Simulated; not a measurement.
Reaction (ligand exchange at a B–N bond): `BN=CSC` + `CN[SiH3]` → `BN(C)[SiH3]` + `CSC=N`

Gas-phase electronic energies from the program, PBE0-D4/def2-TZVP geometries. CCSD(T)/CBS adds triple-zeta CCSD(T) − MP2 to the extrapolated MP2 energy (def2 sets, frozen cores). Functionals use def2-TZVPP. B3LYP here is the variant with VWN-RPA as its local correlation; programs differ in this. Each species was taken in one conformer, which may not be the lowest.

CCSD(T)/CBS gives -32.9 kJ/mol.

(1) Another level gave -16.1 kJ/mol. Which?
A. B3LYP/def2-TZVPP
B. CCSD/def2-TZVPP
C. B2PLYP/def2-TZVPP
D. ωB97X-V/def2-TZVPP

Largest T1 diagnostic among the species: 0.015.

Answers

(1) A. B3LYP -16.1, B2PLYP -24.0, ωB97X-V -29.9, CCSD/def2-TZVPP -34.5 kJ/mol.

From PBE to PBE0 (25 % exact exchange), in def2-TZVPP and without D4, ΔE moves by −6.1 kJ/mol.

CCSD(T)/CBS has its own doubt, a few kJ/mol and more with outer-core shells, so smaller differences from it don't rank the levels.

Wall-clock times of runs on species here: PBE0-D4/def2-TZVP vibrational analysis (3 runs), 1.7 to 3.8 min each. They ran on 2 threads of Arm Neoverse V2 (where recorded). Some shared hosts; development build.
